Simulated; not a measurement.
Pb III, 80 electrons, occupied as [Xe] 4f14 5d9.5 6s2 7s0.5 (fractional occupations, a model configuration). All-electron calculation, scalar-relativistic Kohn-Sham, r2SCAN, spin-polarised, spherical densities, finite nucleus; open shells are filled with parallel spins first (spin-orbit coupling, left out, can overturn this in heavy ions); meta-GGA in the generalised Kohn-Sham scheme; Fermi nuclear charge, rms radius 5.5012 fm. Program: a radial shooting solver on a logarithmic mesh with Libxc functionals.

Normalised radial functions P(r) = r R(r), r in bohr:

r	6p up	6p down	7s up
0.002606	0.0047	0.0048	0.0282
0.004212	0.0102	0.0104	0.0349
0.006807	0.0214	0.0219	0.0376
0.011	0.0422	0.0431	0.0298
0.01778	0.0744	0.0761	0.0038
0.02896	0.1057	0.1081	-0.0378
0.0468	0.0889	0.0908	-0.0568
0.07564	-0.0287	-0.0293	0.0010
0.1222	-0.1510	-0.1544	0.0811
0.1975	-0.0030	-0.0030	-0.0074
0.3192	0.2197	0.2246	-0.1133
0.5201	-0.0995	-0.1017	0.1007
0.8405	-0.3300	-0.3373	0.1119
1.358	0.2244	0.2290	-0.2394
2.195	0.6961	0.7159	-0.1445
3.547	0.4647	0.4517	0.4157
5.779	0.1088	0.0756	0.4633
9.339	0.0046	0.0015	0.0841
15.09	0.0000	0.0000	0.0017

6p up (empty): eigenvalue -18.946 eV, 4 radial nodes at r = 0.0692, 0.198, 0.472, 1.17 bohr, <r> = 2.70 bohr, 90 % of the charge inside 3.98 bohr. 6p down (empty): eigenvalue -18.730 eV, 4 radial nodes at r = 0.0692, 0.198, 0.472, 1.17 bohr, <r> = 2.62 bohr, 90 % of the charge inside 3.80 bohr. 7s up: eigenvalue -10.757 eV, 6 radial nodes at r = 0.0187, 0.0753, 0.194, 0.434, 0.986, 2.51 bohr, <r> = 4.91 bohr, 90 % of the charge inside 6.83 bohr.

Cost: the calculation behind this needed 0.29 s (wall time) on one thread (processor not recorded).
